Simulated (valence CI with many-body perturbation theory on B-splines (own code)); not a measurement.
**Sensitivity of CI+MBPT for Mt94+**

Computed by configuration interaction combined with many-body perturbation theory (CI+MBPT): five valence electrons over a frozen Dirac-Fock core [Ne], a basis of 6 s, 6 p, 5 d, 3 f, 1 g functions for each j, with the one-electron correlation potential Σ1, the two-electron term Σ2, the three-electron term Σ3, Breit, model QED; selected CI, second order for the rest, scaled by the run's own slope (own B-spline code, finite nucleus).

No measured spectrum was set against this ion. As an estimate, large intervals hold to a few tenths of a per cent, small ones and those within an open d or f shell to about a per cent. Among the levels kept, up to 770 cm⁻¹ of a level comes from second order outside the variational space, and about a tenth of that is noise between levels of different J, which matters for small intervals.

The reference run has the lowest level (3s^2 3p1/2^2 3p3/2) J=3/2 and an ionisation energy of 15139.0 eV. Its largest variational space holds 10000 state functions.

Levels are named by their leading jj configuration (3d3/2^4 stands for four electrons in 3d with j = 3/2), which in mixed levels can hold well under half, so a name can repeat and another be missing. Letters in brackets count levels of one name in rising energy.

Changed runs:
A. Davidson tolerance 2e-05 → 0.0003
B. scale of Σ2 1 → 1.2; Breit term on → off; QED terms on → off
C. selection threshold (hartree) 2e-08 → 1e-05
D. scale of Σ2 1 → -1 (bad on purpose)

Excitation energies of the reference run in cm⁻¹, and shifts in cm⁻¹:

| Level | Reference | A | B | C | D |
| --- | --- | --- | --- | --- | --- |
| (3s^2 3p1/2^2 3d3/2) J=3/2 | 3080090 | 0 | +42088 | -1.4 | +6643 |
| (3s^2 3p1/2^2 3d5/2) J=5/2 | 7146380 | 0 | +110797 | -1.9 | +9469 |
| (3s^2 3p1/2 3p3/2^2) J=3/2 | 20419700 | 0 | +232389 | -2.1 | -9688 |
| (3s^2 3p1/2 3p3/2^2) J=5/2 | 20548400 | 0 | +250353 | -5.0 | -8917 |
| (3s^2 3p1/2 3p3/2^2) J=1/2 | 20765000 | 0 | +225569 | -2.8 | -8186 |
| (3s 3p1/2^2 3p3/2^2) J=5/2 | 23087900 | 0 | +237457 | -2.2 | -5383 |
| (3s^2 3p1/2 3p3/2 3d3/2) J=3/2 [a] | 23338100 | 0 | +252724 | -6.0 | -3734 |
| (3s^2 3p1/2 3p3/2 3d3/2) J=5/2 [a] | 23427500 | 0 | +296092 | -0.9 | -3469 |
| (3s^2 3p1/2 3p3/2 3d3/2) J=1/2 [a] | 23445800 | 0 | +235163 | -4.7 | -4353 |
| (3s^2 3p1/2 3p3/2 3d3/2) J=1/2 [b] | 23515500 | 0 | +260627 | -5.3 | -2280 |
| (3s^2 3p1/2 3p3/2 3d3/2) J=3/2 [b] | 23530100 | 0 | +273948 | -7.0 | -1643 |
| (3s^2 3p1/2 3p3/2 3d3/2) J=7/2 | 23567600 | 0 | +316217 | -7.3 | -3487 |
| Ionisation energy (eV) | 15139.0 | 0 | +22.5 | +0.0024 | -0.8 |

No effect on these energies: A.

Run times: 4 timed runs behind this took 11 to 16 s of wall time each, on one thread of Arm Neoverse V1. The hosts were shared with other jobs.
